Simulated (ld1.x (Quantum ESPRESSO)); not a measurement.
**revPBE PAW dataset for chromium (Cr), scalar-relativistic all-electron reference.**

The input file (ld1.x (Quantum ESPRESSO) 7.5):

```
&input
   title='Cr', zed=24., rel=1, dft='REVPBE', iswitch=3,
   config='[Ar] 3d5 4s0 4p0',
   nld=3, rlderiv=2.75, eminld=-6.0, emaxld=5.0, deld=0.02
 /
 &inputp
   pseudotype=3, lpaw=.true., tm=.true., lloc=-2, rcloc=1.50,
   nlcc=.true., new_core_ps=.true., rcore=0.95,
   which_augfun='BESSEL', rmatch_augfun=0.95,
   file_pseudopw='Cr.UPF', file_wfcaegen='ae.wfc', file_wfcncgen='nc.wfc', file_beta='beta', file_chi='chi', file_wfcusgen='us.wfc'
 /
6
4S  1  0   0.00   0.00  2.20  2.55  0.0
4S  1  0   0.00   3.85  2.20  2.55  0.0
3P  2  1   6.00   0.00  1.30  1.45  0.0
4P  3  1   0.00   0.00  1.30  1.45  0.0
3D  3  2   5.00   0.00  1.95  2.25  0.0
3D  3  2   0.00  -0.15  1.95  2.25  0.0
 &test
   configts(1)='3p6 3d5 4s0 4p0'
 /
```

Command:

```bash
ld1.x < Cr.in > Cr.out
```

Resulting log (shortened: banner, matrices, multipoles, cross overlaps and the repeated all-electron block are left out):

```
Program LD1 v.7.5
     --------------------------- All-electron run ----------------------------

     Cr
     scalar relativistic calculation

     atomic number is 24.00
     dft =REVPBE   lsd =0 sic =0 latt =0  beta=0.20 tr2=1.0E-14
     Exchange-correlation= REVPBE
                           (   1   4   4   4   0   0   0)
     mesh =1183 r(mesh) =  99.18097 a.u. xmin = -7.00 dx = 0.01250
     1 Ry =  13.60569312 eV, c = 137.03599908

     n l     nl                  e(Ry)          e(Ha)          e(eV)
     1 0     1S 1( 2.00)      -432.8000      -216.4000     -5888.5446
     2 0     2S 1( 2.00)       -49.5360       -24.7680      -673.9719
     2 1     2P 1( 6.00)       -41.7012       -20.8506      -567.3735
     3 0     3S 1( 2.00)        -5.9512        -2.9756       -80.9696
     3 1     3P 1( 6.00)        -3.8525        -1.9262       -52.4155
     3 2     3D 1( 5.00)        -0.7173        -0.3587        -9.7600
     4 0     4S 1( 0.00)        -0.7210        -0.3605        -9.8091
     4 1     4P 1( 0.00)        -0.4368        -0.2184        -5.9436

     final scf error:  3.8E-15 reached in  32 iterations

     Etot =   -2100.826107 Ry,   -1050.413053 Ha,  -28583.195316 eV

     Ekin =    2122.116489 Ry,    1061.058244 Ha,   28872.865720 eV
     Encl =   -5001.545089 Ry,   -2500.772544 Ha,  -68049.487620 eV
     Eh   =     875.873645 Ry,     437.936822 Ha,   11916.868026 eV
     Exc  =     -97.271152 Ry,     -48.635576 Ha,   -1323.441442 eV

     normalization and overlap integrals

     s(1S/1S) =  1.000000  <r> =   0.0635  <r2> =    0.0054  r(max) =   0.0417
     s(2S/2S) =  1.000000  <r> =   0.2930  <r2> =    0.1014  r(max) =   0.2428
     s(2P/2P) =  1.000000  <r> =   0.2598  <r2> =    0.0831  r(max) =   0.1988
     s(3S/3S) =  1.000000  <r> =   0.9033  <r2> =    0.9428  r(max) =   0.7764
     s(3P/3P) =  1.000000  <r> =   0.9680  <r2> =    1.1076  r(max) =   0.7961
     s(3D/3D) =  1.000000  <r> =   1.4154  <r2> =    2.7374  r(max) =   0.8474
     s(4S/4S) =  1.000000  <r> =   3.1022  <r2> =   11.0449  r(max) =   2.5778
     s(4P/4P) =  1.000000  <r> =   4.0136  <r2> =   18.5508  r(max) =   3.3516

     ------------------------ End of All-electron run ------------------------

     --------------------- Generating PAW atomic setup --------------------

      Generating local potential from pseudized AE potential:
      Matching radius rcloc =   1.5000
      Enforcing V''(0)=0 (lloc=-2)

      Local pseudo, rcloc= 1.487 Estimated cut-off energy=    14.38 Ry

      Computing core charge for nlcc:

       r > 0.96 : true rho core
      Core charge pseudized with two Bessel functions
      Integrated core pseudo-charge :   2.78
      Wfc-us  4S rcutus= 2.578  Estimated cut-off energy=     6.67 Ry
      Wfc-us  4S rcutus= 2.578  Estimated cut-off energy=    16.27 Ry
      Wfc-us  3P rcutus= 1.451  Estimated cut-off energy=    39.40 Ry
      Wfc-us  4P rcutus= 1.451  Estimated cut-off energy=    71.19 Ry
      Wfc-us  3D rcutus= 2.275  Estimated cut-off energy=    22.55 Ry
      Wfc-us  3D rcutus= 2.275  Estimated cut-off energy=    37.81 Ry

     Required augmentation: BESSEL   radius:    0.950000
     Suggested rho cutoff for augmentation: 107.67 Ry

     Estimated PAW energy = -197.579885 Ryd

     ------------------- End of pseudopotential generation -------------------

     Computing logarithmic derivative in   2.76134
     Computing logarithmic derivative in   2.76134
     Computing the partial wave expansion
     R is outside the sphere for l=    0 j= 0.00
     R is outside the sphere for l=    0 j= 0.00
     R is outside the sphere for l=    1 j= 0.00
     R is outside the sphere for l=    1 j= 0.00
     R is outside the sphere for l=    2 j= 0.00
     R is outside the sphere for l=    2 j= 0.00

     ---------------------- Testing the pseudopotential ----------------------

     Cr
     scalar relativistic calculation

     atomic number is 24.00   valence charge is 12.00
     dft = SLA  PW   REVX PBC   lsd =0 sic =0 latt =0  beta=0.20 tr2=1.0E-14
     mesh =1183 r(mesh) =  99.18097 xmin = -7.00 dx = 0.01250

     n l     nl             e AE (Ry)        e PS (Ry)    De AE-PS (Ry)
     2 1     3P   1( 6.00)       -3.85246       -3.85247        0.00000
     3 2     3D   1( 5.00)       -0.71735       -0.71735        0.00000
     1 0     4S   1( 0.00)       -0.72096       -0.72096        0.00000
     3 1     4P   1( 0.00)       -0.43684       -0.43684       -0.00000

     eps = 1.4E-16  iter =  4

     Etot =   -2100.826107 Ry,   -1050.413053 Ha,  -28583.195316 eV
     Etotps =  -197.579892 Ry,     -98.789946 Ha,   -2688.211383 eV

     Ekin =     156.530205 Ry,      78.265103 Ha,    2129.701937 eV
     Encl =    -354.009377 Ry,    -177.004689 Ha,   -4816.542949 eV
     Ehrt =      97.170429 Ry,      48.585215 Ha,    1322.071040 eV
     Ecxc =     -97.271150 Ry,     -48.635575 Ha,   -1323.441411 eV
     (Ecc =      -3.627519 Ry,      -1.813759 Ha,     -49.354907 eV)

     ---------------------- End of pseudopotential test ----------------------
```

Generation and configuration tests took about 2.8 s on one core of a shared server CPU.

Transferability test of the new file with ld1.x, input:

```
&input
   title='Cr', zed=24., rel=1, dft='REVPBE', iswitch=2,
   config='[Ar] 3d5 4s0 4p0'
 /
 &test
   file_pseudo='Cr.UPF', nconf=8,
   configts(1)='3p6 3d5 4s0 4p0',
   configts(2)='3p6 3d5 4s1 4p0',
   configts(3)='3p6 3d4 4s0 4p0',
   configts(4)='3p6 3d3 4s0 4p0',
   configts(5)='3p6 3d5 4s0.5 4p0',
   configts(6)='3p6 3d4 4s1 4p1',
   configts(7)='3p6 3d6 4s0 4p0',
   configts(8)='3p6 3d5 4s0 4p1'
 /
```

```bash
ld1.x < Cr.test.in > Cr.test.out
```

Pseudopotential blocks of its output, shortened (energy terms left out; the distinct warnings before each block abridged to one line each):

```
     ---------------------- Testing the pseudopotential ----------------------

     n l     nl             e AE (Ry)        e PS (Ry)    De AE-PS (Ry)
     2 1     3P   1( 6.00)       -3.85246       -3.85247        0.00000
     3 2     3D   1( 5.00)       -0.71735       -0.71735        0.00000
     1 0     4S   1( 0.00)       -0.72096       -0.72096        0.00000
     3 1     4P   1( 0.00)       -0.43684       -0.43684       -0.00000

     eps = 1.4E-16  iter =  4

     Etot =   -2100.826107 Ry,   -1050.413053 Ha,  -28583.195316 eV
     Etotps =  -197.579892 Ry,     -98.789946 Ha,   -2688.211383 eV

     ---------------------- End of pseudopotential test ----------------------

          ---------------------- Testing the pseudopotential ----------------------

     n l     nl             e AE (Ry)        e PS (Ry)    De AE-PS (Ry)
     2 1     3P   1( 6.00)       -3.33934       -3.33950        0.00016
     3 2     3D   1( 5.00)       -0.20945       -0.20854       -0.00091
     1 0     4S   1( 1.00)       -0.28908       -0.28979        0.00070
     3 1     4P   1( 0.00)       -0.07095       -0.07091       -0.00005

     eps = 9.3E-15  iter = 14

     Etot =   -2101.324911 Ry,   -1050.662456 Ha,  -28589.981897 eV
     Etotps =  -198.079139 Ry,     -99.039569 Ha,   -2695.003974 eV
     dEtot_ae =      -0.498804 Ry
     dEtot_ps =      -0.499246 Ry,   Delta E=       0.000442 Ry

     ---------------------- End of pseudopotential test ----------------------

          ---------------------- Testing the pseudopotential ----------------------

     n l     nl             e AE (Ry)        e PS (Ry)    De AE-PS (Ry)
     2 1     3P   1( 6.00)       -4.88121       -4.88564        0.00442
     3 2     3D   1( 4.00)       -1.67182       -1.67405        0.00222
     1 0     4S   1( 0.00)       -1.36106       -1.36516        0.00410
     3 1     4P   1( 0.00)       -0.98671       -0.98715        0.00044

     eps = 5.9E-15  iter = 16

     Etot =   -2099.654664 Ry,   -1049.827332 Ha,  -28567.257027 eV
     Etotps =  -196.407724 Ry,     -98.203862 Ha,   -2672.263216 eV
     dEtot_ae =       1.171443 Ry
     dEtot_ps =       1.172169 Ry,   Delta E=      -0.000726 Ry

     ---------------------- End of pseudopotential test ----------------------

          Warning: n=3, l=2 expected 0 nodes, found 1
     ---------------------- Testing the pseudopotential ----------------------

     n l     nl             e AE (Ry)        e PS (Ry)    De AE-PS (Ry)
     2 1     3P   1( 6.00)       -6.15273       -6.16897        0.01624  !
     3 2     3D   1( 3.00)       -2.86837       -2.87844        0.01007  !
     1 0     4S   1( 0.00)       -2.12624       -2.15704        0.03080  !
     3 1     4P   1( 0.00)       -1.66736       -1.67067        0.00331

     eps = 7.0E-15  iter = 21

     Etot =   -2097.402166 Ry,   -1048.701083 Ha,  -28536.610222 eV
     Etotps =  -194.149629 Ry,     -97.074814 Ha,   -2641.540266 eV
     dEtot_ae =       3.423941 Ry
     dEtot_ps =       3.430264 Ry,   Delta E=      -0.006322 Ry

     ---------------------- End of pseudopotential test ----------------------

          ---------------------- Testing the pseudopotential ----------------------

     n l     nl             e AE (Ry)        e PS (Ry)    De AE-PS (Ry)
     2 1     3P   1( 6.00)       -3.58038       -3.58046        0.00008
     3 2     3D   1( 5.00)       -0.44937       -0.44899       -0.00038
     1 0     4S   1( 0.50)       -0.49590       -0.49630        0.00040
     3 1     4P   1( 0.00)       -0.24268       -0.24266       -0.00001

     eps = 2.3E-15  iter = 13

     Etot =   -2101.129428 Ry,   -1050.564714 Ha,  -28587.322210 eV
     Etotps =  -197.883352 Ry,     -98.941676 Ha,   -2692.340161 eV
     dEtot_ae =      -0.303321 Ry
     dEtot_ps =      -0.303460 Ry,   Delta E=       0.000139 Ry

     ---------------------- End of pseudopotential test ----------------------

          ---------------------- Testing the pseudopotential ----------------------

     n l     nl             e AE (Ry)        e PS (Ry)    De AE-PS (Ry)
     2 1     3P   1( 6.00)       -3.73375       -3.73165       -0.00210
     3 2     3D   1( 4.00)       -0.54301       -0.53734       -0.00567  !
     1 0     4S   1( 1.00)       -0.42310       -0.42678        0.00368
     3 1     4P   1( 1.00)       -0.15262       -0.15205       -0.00057

     eps = 7.8E-15  iter = 18

     Etot =   -2101.068615 Ry,   -1050.534307 Ha,  -28586.494805 eV
     Etotps =  -197.825343 Ry,     -98.912672 Ha,   -2691.550912 eV
     dEtot_ae =      -0.242508 Ry
     dEtot_ps =      -0.245451 Ry,   Delta E=       0.002943 Ry

     ---------------------- End of pseudopotential test ----------------------

          ---------------------- Testing the pseudopotential ----------------------

     n l     nl             e AE (Ry)        e PS (Ry)    De AE-PS (Ry)
     2 1     3P   1( 6.00)       -3.18253       -3.18292        0.00039
     3 2     3D   1( 6.00)       -0.09318       -0.09376        0.00057
     1 0     4S   1( 0.00)       -0.25460       -0.25486        0.00025
     3 1     4P   1( 0.00)       -0.05997       -0.06049        0.00052

     eps = 7.2E-15  iter = 31

     Etot =   -2101.198953 Ry,   -1050.599477 Ha,  -28588.268145 eV
     Etotps =  -197.952810 Ry,     -98.976405 Ha,   -2693.285186 eV
     dEtot_ae =      -0.372846 Ry
     dEtot_ps =      -0.372918 Ry,   Delta E=       0.000072 Ry

     ---------------------- End of pseudopotential test ----------------------

          ---------------------- Testing the pseudopotential ----------------------

     n l     nl             e AE (Ry)        e PS (Ry)    De AE-PS (Ry)
     2 1     3P   1( 6.00)       -3.44346       -3.44394        0.00049
     3 2     3D   1( 5.00)       -0.30933       -0.30946        0.00013
     1 0     4S   1( 0.00)       -0.35715       -0.35720        0.00005
     3 1     4P   1( 1.00)       -0.12359       -0.12356       -0.00003

     eps = 4.1E-15  iter = 12

     Etot =   -2101.098287 Ry,   -1050.549143 Ha,  -28586.898514 eV
     Etotps =  -197.852076 Ry,     -98.926038 Ha,   -2691.914624 eV
     dEtot_ae =      -0.272180 Ry
     dEtot_ps =      -0.272183 Ry,   Delta E=       0.000003 Ry

     ---------------------- End of pseudopotential test ----------------------
```
